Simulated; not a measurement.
A set of 12 reactions (ligand exchange), with CCSD(T)/CBS values in kJ/mol:

```json
{"reaction": "`B[CH2][GeH2][CH3]` + `C#CO` → `C#C[O][GeH2][CH3]` + `BC`", "ΔE": "-41.9"}
{"reaction": "`N=[C](O)[Al]([NH2])[NH2]` + H–F → `[NH2][Al]([NH2])[F]` + `N=CO`", "ΔE": "-194.3"}
{"reaction": "`COB(O)O` + `FC(F)(F)S` → `OB(O)SC(F)(F)F` + CH₃OH", "ΔE": "68.0"}
{"reaction": "`N[SiH](O)CCl` + H₂S → `N[SiH](O)S` + `CCl`", "ΔE": "-63.1"}
{"reaction": "`B[SiH2][SiH](C)Cl` + NH₃ → `B[SiH2][SiH](C)N` + HCl", "ΔE": "51.7"}
{"reaction": "`C=C[SiH2][SiH2]F` + HCl → `C=C[SiH2][SiH2]Cl` + H–F", "ΔE": "24.4"}
{"reaction": "`[NH2][Al]([SiH3])[CH2][SiH3]` + HCl → `[NH2][Al]([Cl])[CH2][SiH3]` + SiH₄", "ΔE": "-163.7"}
{"reaction": "`[CH3][GaH][GeH2][C]#N` + H₂S → `N#[C][GeH2][SH]` + `[CH3][GaH2]`", "ΔE": "12.0"}
{"reaction": "`[F][Al]([SH])[O][SiH3]` + `BCO` → `BC[O][Al]([F])[SH]` + `O[SiH3]`", "ΔE": "29.2"}
{"reaction": "`C=C[SiH2]BN` + `PS` → `NBPS` + `C=C[SiH3]`", "ΔE": "-24.0"}
{"reaction": "`[Li][O]C` + `O=C/C=C\\O` → `[Li-]1[O]C=CC=[O+]1` + CH₃OH", "ΔE": "-152.7"}
{"reaction": "`C[SiH2]N[SiH2]F` + `CN[SiH2]O` → `CN([SiH2]O)[SiH2]F` + `C[SiH2]N`", "ΔE": "3.9"}
```

Program: an electronic-structure code. Geometries: PBE0-D4/def2-TZVP. ΔE: electronic, gas phase. CBS: MP2 limit from def2 TZ/QZ plus the TZ coupled-cluster correction, frozen cores. This one scheme is used for every species. Functionals use def2-TZVPP. For Ga, Ge, Li outer-core shells are correlated without core-valence functions, which leaves a few kJ/mol of doubt a bond. Scalar relativity is left out up to krypton. One conformer a species, not always the lowest. Close contacts that the SMILES don't draw, and that count in the energies: Cl···B 2.25 Å in `B[SiH2][SiH](C)Cl`; O···B 1.68 Å in `BCO`.

Give the mean, mean absolute and largest difference (level minus CCSD(T)/CBS, kJ/mol) for: r2SCAN-D4, ωB97X-V, ωB97M-V, B2PLYP, PBE, r2SCAN, HF/def2-TZVPP, MP2/def2-TZVPP, SCS-MP2/def2-TZVPP, CCSD/def2-TZVPP, HF/def2-QZVPP, SCS-MP2/def2-QZVPP, HF/CBS(def2), CCSD/CBS(def2). (An estimate is asked.)

The program gave:
| level | mean | mean absolute | largest |
| --- | --- | --- | --- |
| r2SCAN-D4 | -0.9 | 2.4 | -5.4 |
| ωB97X-V | -1.6 | 2.8 | -8.6 |
| ωB97M-V | -0.5 | 2.4 | -5.7 |
| B2PLYP | -2.1 | 4.7 | -10.3 |
| PBE | 3.7 | 5.9 | 18.3 |
| r2SCAN | -1.0 | 2.8 | -7.3 |
| HF/def2-TZVPP | -12.4 | 20.0 | -33.5 |
| MP2/def2-TZVPP | -1.3 | 3.5 | -8.7 |
| SCS-MP2/def2-TZVPP | -2.5 | 4.4 | -9.2 |
| CCSD/def2-TZVPP | -0.9 | 3.8 | -9.9 |
| HF/def2-QZVPP | -12.5 | 20.6 | -34.5 |
| SCS-MP2/def2-QZVPP | -3.0 | 4.2 | -10.9 |
| HF/CBS(def2) | -12.5 | 20.6 | -34.6 |
| CCSD/CBS(def2) | -1.4 | 2.9 | -6.1 |

The largest T1 diagnostic in the set is 0.018, for `O=C/C=C\O` (customary mark 0.02).

CCSD(T)/CBS is a level of theory with its own doubt, and the functionals carry their triple-zeta basis error, so these figures describe this set and don't rank the functionals.

Wall-clock times of runs on species here (2 to 15 atoms): PBE0-D4/def2-TZVPP single point (43 runs), 0.15 to 7.5 s each on 2 to 4 threads, plus one NVIDIA H100 GPU for 4 of the runs; wB97X-V/def2-TZVPP single point (43 runs), 0.4 to 13 s each on 2 to 4 threads, plus one NVIDIA H100 GPU for 4 of the runs; CCSD(T)/def2-QZVPP single point (14 runs), 0.75 s to 9.2 min each on 2 to 4 threads, plus one NVIDIA H100 GPU for 3 of the runs; PBE0-D4/def2-TZVP vibrational analysis (31 runs), 1.2 s to 3.9 min each on 2 to 4 threads, plus one NVIDIA H100 GPU for one of the runs. They ran on various AMD EPYC, Arm Neoverse and Intel Xeon processors (where recorded). Some hosts and some GPUs were shared, and the program was a development build.
